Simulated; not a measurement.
An input meant for SnH3(OSiMe3) (C₃H₁₂OSiSn) (charge 0, singlet).

```yaml
crystal:
  periodic: [false, false, false]
  atoms:
    - {symbol: C, position_ang: [-1.559039, 0.458983, 0.853455]}
    - {symbol: C, position_ang: [-0.735941, -2.132582, -0.598305]}
    - {symbol: C, position_ang: [-0.140085, 0.609947, -1.864187]}
    - {symbol: O, position_ang: [1.211448, -0.372870, 0.514987]}
    - {symbol: Si, position_ang: [-0.269016, -0.351699, -0.253213]}
    - {symbol: Sn, position_ang: [2.258749, 0.997803, 1.498783]}
    - {symbol: H, position_ang: [1.920991, 0.777711, 3.162915]}
    - {symbol: H, position_ang: [3.888403, 0.662928, 1.110958]}
    - {symbol: H, position_ang: [1.761118, 2.543843, 0.942959]}
    - {symbol: H, position_ang: [-2.556338, 0.452971, 0.382001]}
    - {symbol: H, position_ang: [-1.308882, 1.512386, 1.068012]}
    - {symbol: H, position_ang: [-1.644632, -0.068653, 1.818133]}
    - {symbol: H, position_ang: [-0.814684, -2.708430, 0.338096]}
    - {symbol: H, position_ang: [-1.703627, -2.202754, -1.122328]}
    - {symbol: H, position_ang: [0.025462, -2.622133, -1.227059]}
    - {symbol: H, position_ang: [0.135062, 1.663365, -1.686770]}
    - {symbol: H, position_ang: [0.626984, 0.171385, -2.523711]}
    - {symbol: H, position_ang: [-1.095964, 0.607809, -2.414725]}
basis:
  gaussian: {orbitals: def2-mTZVP, final_grid: {core_spheres: 8, valence_spheres: 7, degree: 23}}
magnetization: {spin_polarized: true, initial_magnetization: 6}
hamiltonian: {xc: {name: wB97X-V}}
scf: {omitted_lower_state_checks: [starts]}
output: {forces: true}
```

```sh
$ dft run in.yaml --threads 4 --pin off --events-out ev --progress --plain --max-ram 4787MiB
```

Output, abridged:

```
Functional definition: wB97X-V
1784 factors; integrals over basis functions are off by at most 1.1e-3 eV
555 factors; integrals over basis functions are off by at most 5.8e-6 eV
mean field evaluation 1: about -19026.5091 eV, gradient 5.1e1 eV
mean field evaluation 2: about -18996.5700 eV, gradient 8.6e1 eV
mean field evaluation 4: about -19040.5183 eV, gradient 5.4e0 eV
mean field evaluation 8: about -19041.1096 eV, gradient 9.3e-1 eV
mean field evaluation 16: about -19041.6805 eV, gradient 1.2e0 eV
mean field evaluation 32: about -19042.6486 eV, gradient 5.0e-6 eV
mean field -19042.64856119 eV, -699.8044270531 hartree, gradient 5.0e-6 eV, S^2 12.014554; 0 other end points of the search recorded, 0 dependent functions left out
reference -19042.64856275 eV, -699.8044271102 hartree; 40, 34 occupied and 135, 141 virtual orbitals, 1784 factors
Total energy: -19042.64856275 eV, -699.8044271102 hartree
Atom 0 at    -1.559039     0.458983     0.853455 Å, force    -0.241522     0.550946     0.692436 eV/Å
Atom 1 at    -0.735941    -2.132582    -0.598305 Å, force    -0.019635    -0.146013    -0.058152 eV/Å
Atom 2 at    -0.140085     0.609947    -1.864187 Å, force     0.558072     0.635998    -0.571963 eV/Å
Atom 3 at     1.211448    -0.372870     0.514987 Å, force    -2.544393    -4.204909    -2.675205 eV/Å
Atom 4 at    -0.269016    -0.351699    -0.253213 Å, force    -1.634445    -0.813618    -0.768168 eV/Å
Atom 5 at     2.258749     0.997803     1.498783 Å, force     0.233157     3.827236    -0.764926 eV/Å
Atom 6 at     1.920991     0.777711     3.162915 Å, force    -0.062248    -1.402830     5.653445 eV/Å
Atom 7 at     3.888403     0.662928     1.110958 Å, force     5.172911    -1.887960    -0.061394 eV/Å
Atom 8 at     1.761118     2.543843     0.942959 Å, force    -1.743769     4.161305    -1.598441 eV/Å
Atom 9 at    -2.556338     0.452971     0.382001 Å, force     0.282173    -0.224580    -0.170490 eV/Å
Atom 10 at    -1.308882     1.512386     1.068012 Å, force     0.041347    -0.404710    -0.028877 eV/Å
Atom 11 at    -1.644632    -0.068653     1.818133 Å, force     0.085439     0.169492    -0.280630 eV/Å
Atom 12 at    -0.814684    -2.708430     0.338096 Å, force    -0.002444     0.113413    -0.237243 eV/Å
Atom 13 at    -1.703627    -2.202754    -1.122328 Å, force     0.205108    -0.018519     0.118720 eV/Å
Atom 14 at     0.025462    -2.622133    -1.227059 Å, force    -0.206183     0.078022     0.139998 eV/Å
Atom 15 at     0.135062     1.663365    -1.686770 Å, force    -0.008129    -0.345595     0.005744 eV/Å
Atom 16 at     0.626984     0.171385    -2.523711 Å, force    -0.194863     0.125753     0.238997 eV/Å
Atom 17 at    -1.095964     0.607809    -2.414725 Å, force     0.079424    -0.213431     0.366149 eV/Å
Dipole moment:    -0.880337    -0.535976    -0.515055 e Å
Checks for a lower state left out: starts
```

In this input the spin is set far too high (6 unpaired electrons typed, 0 in the singlet as meant). The calculation finished and met its thresholds. The result belongs to that input, not to the species as meant.

In the def2 sets Sn takes a core potential; there is no spin–orbit coupling.

The run behind this (18 atoms in its input) took 35 s of wall time on 4 threads of Arm Neoverse V1. The host was shared, so the time is rough. The program was a development build.
